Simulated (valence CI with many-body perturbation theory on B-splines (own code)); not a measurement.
## Which ion has this spectrum?

A relativistic CI+MBPT calculation for an atom or ion with 50 electrons gives these levels (cm⁻¹):

```csv
J,Parity,E,g
4,even,0,0.80
2,even,63739,0.84
0,even,210748,
5,even,428112,0.95
4,even,462233,0.93
1,even,481098,0.29
6,even,488130,0.96
7,even,493004,0.97
8,even,496251,0.98
3,even,497633,0.92
2,even,502735,0.79
3,even,512386,1.07
2,even,530630,1.25
5,even,553243,1.03
```

The energies are calculated, and their last digits are not significant.

Which is it?
A. Mc65+
B. Ts67+
C. Lv66+
D. Og68+

D. Og68+, ground level (4f5/2^4) J=4.

Time and hardware: the calculation behind this took 82 s (wall time) on one thread of Intel Xeon at 2.3 GHz. The host was shared, so the time is rough.
